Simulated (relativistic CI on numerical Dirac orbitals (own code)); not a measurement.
Crystal-field levels of Bh4+, 6d3

Calculated by Dirac-Coulomb-Breit CI, KLI orbitals optimised for each configuration, model QED, one configuration in a parametric crystal field, unscaled Slater integrals (own radial code). With so little scaling, terms lie 10 to 35 % too far apart, which can change the order of excited levels.

Field parameters in Wybourne normalisation: D3d B²₀ = −7Dσ, B⁴₀ = −14Dq − 21Dτ, B⁴₃ = −14√(10/7) Dq; D4h B²₀ = −7Ds, B⁴₀ = 21(Dq − Dt), B⁴₄ = 21√(5/14) Dq; Oh B⁴₀ = 21Dq, B⁴₄ = √(5/14) B⁴₀. The field is a parameter set, without covalency.

S and J are read from ⟨S²⟩ = S(S + 1) and ⟨J²⟩ = J(J + 1) of each level; they are not fictitious spins.

Oh, 10Dq = 26350 cm⁻¹, the lowest 10 levels:

```
E (cm⁻¹)  Degeneracy  Irrep     S     J
     0.0           4     Γ8  1.39  2.80
   12817           4     Γ8  0.82  3.52
   16298           4     Γ8  0.62  3.82
   17962           2     Γ6  0.63  3.36
   24738           2     Γ7  1.16  3.07
   27739           4     Γ8  1.27  3.67
   29586           4     Γ8  1.35  2.84
   29816           2     Γ7  1.15  3.36
   31825           2     Γ6  1.39  3.16
   32932           4     Γ8  0.90  3.70
```

D4h, 10Dq = 26600, Ds = -170, Dt = 0 cm⁻¹, the lowest 16 levels:

```
E (cm⁻¹)  Degeneracy  Irrep     S     J
     0.0           2     Γ6  1.39  2.80
    61.9           2     Γ7  1.39  2.81
   12727           2     Γ6  0.82  3.52
   13002           2     Γ7  0.81  3.53
   16310           2     Γ6  0.62  3.81
   16360           2     Γ7  0.61  3.82
   17999           2     Γ6  0.62  3.36
   24894           2     Γ7  1.15  3.09
   27913           2     Γ6  1.27  3.68
   27929           2     Γ7  1.25  3.68
   29713           2     Γ6  1.35  2.84
   29873           2     Γ7  1.28  3.01
   30047           2     Γ7  1.23  3.20
   32074           2     Γ6  1.39  3.17
   32957           2     Γ7  0.93  3.69
   33162           2     Γ6  0.89  3.69
```

Principal g values of the ground doublet: 0.42, 0.42, 3.43.

Oh, 10Dq = 27500 cm⁻¹, the lowest 16 levels:

```csv
E (cm⁻¹),Degeneracy,Irrep,S,J
0.0,4,Γ8,1.39,2.83
12917,4,Γ8,0.80,3.54
16337,4,Γ8,0.61,3.82
17982,2,Γ6,0.61,3.37
25295,2,Γ7,1.10,3.14
28407,4,Γ8,1.22,3.70
30494,2,Γ7,1.20,3.33
30579,4,Γ8,1.35,2.83
32813,2,Γ6,1.40,3.18
33375,4,Γ8,0.95,3.65
36656,2,Γ6,1.16,3.47
39424,4,Γ8,1.10,3.26
41022,2,Γ7,1.08,3.61
43738,4,Γ8,1.36,3.51
43796,2,Γ6,0.84,4.20
45924,4,Γ8,0.97,3.80
```

D3d, 10Dq = 16500, Dσ = 400, Dτ = 0 cm⁻¹, the lowest 16 levels:

| E (cm⁻¹) | Degeneracy | Irrep | S | J |
| --- | --- | --- | --- | --- |
| 0.0 | 2 | Γ5+Γ6 | 1.35 | 2.42 |
| 469 | 2 | Γ4 | 1.37 | 2.46 |
| 11498 | 2 | Γ5+Γ6 | 1.08 | 3.19 |
| 11856 | 2 | Γ4 | 1.08 | 3.20 |
| 16005 | 2 | Γ4 | 0.78 | 3.67 |
| 16098 | 2 | Γ5+Γ6 | 0.78 | 3.67 |
| 17650 | 2 | Γ4 | 0.84 | 3.35 |
| 18215 | 2 | Γ4 | 1.41 | 2.79 |
| 21200 | 2 | Γ4 | 1.37 | 3.69 |
| 21399 | 2 | Γ5+Γ6 | 1.36 | 3.67 |
| 22176 | 2 | Γ4 | 1.14 | 3.11 |
| 22269 | 2 | Γ5+Γ6 | 1.18 | 3.06 |
| 24491 | 2 | Γ4 | 1.32 | 2.77 |
| 24708 | 2 | Γ4 | 1.17 | 3.29 |
| 27448 | 2 | Γ4 | 1.05 | 3.87 |
| 28732 | 2 | Γ5+Γ6 | 0.95 | 3.76 |

Principal g values of the ground doublet: 0.00, 0.00, 1.94.

D4h, 10Dq = 31600, Ds = 1050, Dt = 710 cm⁻¹, the lowest 10 levels:

```
E (cm⁻¹)  Degeneracy  Irrep     S     J
     0.0           2     Γ7  1.39  2.77
     282           2     Γ6  1.39  2.86
   12815           2     Γ6  0.82  3.55
   13165           2     Γ7  0.82  3.51
   16391           2     Γ6  0.62  3.82
   16485           2     Γ7  0.62  3.80
   18089           2     Γ6  0.63  3.37
   24406           2     Γ7  1.22  3.06
   26564           2     Γ7  1.34  3.62
   28257           2     Γ6  1.30  3.07
```

Principal g values of the ground doublet: 0.76, 2.40, 2.40.

Levels of this model without a field, named by their leading LS term: 4F_3/2 0, 4F_5/2 9020, 4F_7/2 15080, 4P_3/2 16715, 2G_9/2 17965, 4P_1/2 19585, 2G_7/2 27860, 2H_9/2 29287 cm⁻¹.
